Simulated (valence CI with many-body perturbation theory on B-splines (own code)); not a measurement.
Hyperfine factors and g values of Ds¹⁰³⁺

Computed by valence CI with perturbative core correlation (CI+MBPT): five valence electrons over a frozen Dirac-Fock core [He], a basis of 11 s, 11 p, 10 d, 8 f, 5 g, 2 h functions for each j, with the one-electron correlation potential Σ1, the two-electron term Σ2, the three-electron term Σ3, Breit, model QED; selected CI, second order for the rest, scaled by the run's own slope (own B-spline code, finite nucleus).

The last digits are not significant, and no measured levels were compared; by estimate large intervals hold to a few tenths of a per cent, small ones and those within an open d or f shell to about a per cent. Among the levels kept, up to 5000 cm⁻¹ of a level comes from second order outside the variational space, and about a tenth of that is noise between levels of different J, which matters for small intervals.

A/g_I is the dipole constant over the nuclear g factor μ/I (μ in nuclear magnetons, uniformly magnetised nucleus), B/Q the quadrupole constant per barn. Both hold the static response of the core; the bare values leave it out. Large factors of s and p1/2 electrons are usually good to 5 to 10 %; those of open d and f shells near neutrality can be off by tens of per cent, and small factors of p3/2, d and f electrons come from cancelling terms and can be off by a factor of two or in sign, in half-filled shells by more. B is blank for J = 1/2, where it vanishes, and for nearly pure S terms. Energies count from the lowest level.

Levels are named by their leading jj configuration (3d3/2^4 stands for four electrons in 3d with j = 3/2), which in mixed levels can hold well under half, so a name can repeat and another be missing. Letters in brackets count levels of one name in rising energy.

```tsv
Level	E (Ry)	g	A/g_I (MHz)	A/g_I bare	B/Q (MHz/b)	B/Q bare
(2s^2 2p1/2^2 2p3/2) J=3/2	0.0	1.254	3120000	3180000	6780000	6790000
(2s^2 2p1/2 2p3/2^2) J=3/2	738.9	1.395	-1.45e+07	-1.44e+07	147000	147000
(2s^2 2p1/2 2p3/2^2) J=5/2	739.8	1.107	2.08e+07	2.08e+07	-5700	-5710
(2s^2 2p1/2 2p3/2^2) J=1/2	748.0	0.531	9.15e+07	9.13e+07		
(2s 2p1/2^2 2p3/2^2) J=5/2	784.7	1.379	4.74e+07	4.70e+07	347000	347000
(2s 2p1/2^2 2p3/2^2) J=1/2	799.2	1.882	2.25e+08	2.22e+08		
(2s 2p1/2^2 2p3/2^2) J=3/2	799.4	1.127	-4.13e+07	-4.07e+07	-295000	-295000
(2s^2 2p1/2^2 3s) J=1/2	1357.8	1.951	6.46e+07	6.41e+07		
(2s^2 2p1/2^2 3p1/2) J=1/2	1371.7	0.610	2.81e+07	2.81e+07		
(2s^2 2p3/2^3) J=3/2	1491.8	1.248	3170000	3230000	-6980000	-6990000
(2s 2p1/2 2p3/2^3) J=3/2 [a]	1529.6	1.556	4.60e+07	4.55e+07	-5280000	-5290000
(2s 2p1/2 2p3/2^3) J=5/2	1532.2	1.228	6.54e+07	6.50e+07	-7220000	-7230000
(2s 2p1/2 2p3/2^3) J=3/2 [b]	1543.0	0.932	1710000	2030000	-2680000	-2690000
(2s 2p1/2 2p3/2^3) J=1/2	1543.2	1.291	-1.01e+08	-9.98e+07		
(2s^2 2p1/2^2 3p3/2) J=3/2	1590.5	1.298	994000	1020000	2270000	2270000
(2p1/2^2 2p3/2^3) J=3/2	1594.0	1.251	2990000	3140000	-6850000	-6860000
(2s^2 2p1/2^2 3d3/2) J=3/2	1600.9	0.762	558000	558000	422000	424000
(2s^2 2p1/2^2 3d5/2) J=5/2	1645.7	1.167	179000	178000	388000	389000
(2s^2 2p1/2^2 4s) J=1/2	2059.8	1.975	2.59e+07	2.57e+07		
(2s^2 2p1/2^2 4p1/2) J=1/2	2065.2	0.636	1.15e+07	1.15e+07		
(2s^2 2p1/2 2p3/2 3s) J=3/2 [a]	2100.6	1.613	5110000	5040000	4520000	4530000
(2s^2 2p1/2 2p3/2 3s) J=5/2	2101.4	1.248	3.33e+07	3.32e+07	6790000	6800000
(2s^2 2p1/2 2p3/2 3s) J=1/2	2101.9	1.256	-4.70e+07	-4.67e+07		
(2s^2 2p1/2 2p3/2 3s) J=3/2 [b]	2102.5	0.887	2.13e+07	2.14e+07	3760000	3760000
(2s^2 2p1/2 2p3/2 3p1/2) J=1/2	2113.8	1.700	-3.48e+07	-3.46e+07		
(2s^2 2p1/2 2p3/2 3p1/2) J=3/2 [a]	2114.0	1.071	1.66e+07	1.66e+07	1330000	1330000
(2s^2 2p1/2 2p3/2 3p1/2) J=5/2	2114.3	0.981	2.59e+07	2.59e+07	6750000	6760000
(2s^2 2p1/2 2p3/2 3p1/2) J=3/2 [b]	2122.6	1.250	5060000	5120000	6850000	6850000
(2s 2p1/2^2 2p3/2 3s) J=5/2	2141.6	1.520	5.99e+07	5.94e+07	6840000	6850000
(2s 2p1/2^2 2p3/2 3s) J=3/2 [a]	2145.7	1.349	6.50e+07	6.45e+07	3360000	3360000
(2s 2p1/2^2 2p3/2 3s) J=1/2	2154.7	0.803	-9.16e+07	-9.05e+07		
(2s^2 2p1/2^2 4p3/2) J=3/2	2155.6	1.320	1930000	1930000	1060000	1070000
(2s 2p1/2^2 2p3/2 3p1/2) J=5/2	2156.3	1.253	5.25e+07	5.21e+07	6780000	6790000
(2s 2p1/2^2 2p3/2 3s) J=3/2 [b]	2156.6	1.326	-2.27e+07	-2.23e+07	5020000	5030000
(2s 2p1/2^2 2p3/2 3p1/2) J=3/2 [a]	2156.9	1.575	6.58e+07	6.53e+07	4660000	4660000
(2s^2 2p1/2^2 4d3/2) J=3/2	2159.3	0.780	60600	63300	230000	231000
(2s 2p1/2^2 2p3/2 3p1/2) J=1/2	2168.3	1.247	-7.93e+07	-7.84e+07		
(2s 2p1/2^2 2p3/2 3p1/2) J=3/2 [b]	2168.4	0.927	-2.66e+07	-2.61e+07	3690000	3690000
(2s^2 2p1/2^2 4d5/2) J=5/2	2178.5	1.182	84700	84600	176000	176000
(2s^2 2p1/2^2 4f5/2) J=5/2	2180.0	0.838	59300	59300	54400	54600
```

The run behind this took 87 s of wall time on one thread of Arm Neoverse V1. The host was shared with other jobs, which can slow a run.
